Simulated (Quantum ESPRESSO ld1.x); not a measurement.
Species: Bk I. Configuration: [Rn] 5f9 7s2. Calculated with ld1.x of Quantum ESPRESSO 7.5: scalar-relativistic Kohn-Sham, LDA (Slater exchange, Perdew-Zunger correlation), spin-polarised, spherical densities, point nucleus; open shells are filled with parallel spins first.

X-ray form factor f0, the Fourier transform of the density (f0(0) = 97):

sin(theta)/lambda (1/angstrom),f0 (electrons)
0.05,95.423
0.1,91.659
0.15,87.093
0.2,82.326
0.25,77.586
0.3,73.049
0.4,65.002
0.5,58.396
0.6,52.927
0.8,44.306
1,37.809
1.25,31.563
1.5,26.542
2,19.192

Time and hardware: the run behind this took 2.1 s of wall time on one thread of Intel Xeon at 2.6 GHz. The host was shared with other jobs.
